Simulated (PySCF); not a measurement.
# The 21-electron isoelectronic series, non-relativistic

All values are computed (PySCF 2.14, energy differences of UHF-based or UKS calculations, no spin-orbit coupling). Each ion has its own even-tempered basis scaled to its charge (17s11p8d4f4g for the first); frozen: [Ne]. Ionisation energies in eV, correlation energies of the ion in mhartree.

```tsv
ion	configuration	UHF	LDA	PBE	PBE0	r2SCAN	MP2 (outer shells)	E_corr MP2	NIST (with spin-orbit, Breit and QED)
Kr(15+)	[Ar] 3d3 (4F)	541.69	542.63	542.31	542.55	543.15	542.23	-414.4	540 ± 3 (t)
Mo(21+)	[Ar] 3d3 (4F)	955.44	956.07	955.83	956.14	956.90	955.80	-431.3	953 ± 4 (t)
Cd(27+)	[Ar] 3d3 (4F)	1478.7	1479.0	1478.8	1479.2	1480.1	1478.9	-447.0	1477 ± 4 (t)
Xe(33+)	[Ar] 3d3 (4F)	2111.3	2111.2	2111.1	2111.6	2112.6	2111.3	-461.6	2113 ± 5 (t)
Nd(39+)	[Ar] 3d3 (4F)	2853.0	2852.6	2852.5	2853.1	2854.3	2852.9	-474.0	2861 ± 4 (t)
Dy(45+)	[Ar] 3d3 (4F)	3703.9	3703.0	3703.1	3703.7	3705.1	3703.5	-487.6	3725 ± 4 (t)
Yb(49+)	[Ar] 3d3 (4F)	4331.7	4330.5	4330.7	4331.3	4332.9	4331.2	-495.7	4364 ± 4 (t)
Os(55+)	[Ar] 3d3 (4F)	5364.3	5362.7	5363.0	5363.7	5365.5	5363.7	-508.6	5421 ± 5 (t)
Pb(61+)	[Ar] 3d3 (4F)	6505.8	6503.8	6504.2	6505.0	6506.9	6505.0	-521.0	6597 ± 12 (t)
Fr(66+)	[Ar] 3d3 (4F)	7540.3	7538.0	7538.5	7539.4	7541.4	7539.4	n/a	7670 ± 40 (t)
U(71+)	[Ar] 3d3 (4F)	8650.4	8647.8	8648.3	8649.3	8651.5	8649.3	-538.9	8830 ± 60 (t)
Cm(75+)	[Ar] 3d3 (4F)	9592.8	9589.9	9590.5	9591.5	9593.8	9591.6	-548.6	9820 ± 100 (t)
No(81+)	[Ar] 3d3 (4F)	11097.4	11094.1	11094.8	11095.9	11098.3	11096.0	-560.7	11410 ± 160 (t)
Hs(87+)	[Ar] 3d3 (4F)	12710.7	12707.0	12707.9	12709.1	12711.6	12709.2	-574.1	13130 ± 250 (t)
```

Each ion has its own basis, so a series isn't perfectly smooth.

NIST values marked (s) are semi-empirical, (t) theoretical. Open shells are high-spin determinants of the terms that Hund's rules give; for the heavier ions, far from LS coupling, these are not the ground levels.

All relativistic terms are absent from the calculated values; where these lie close to NIST, scalar and spin-orbit shifts of opposite sign can cancel.
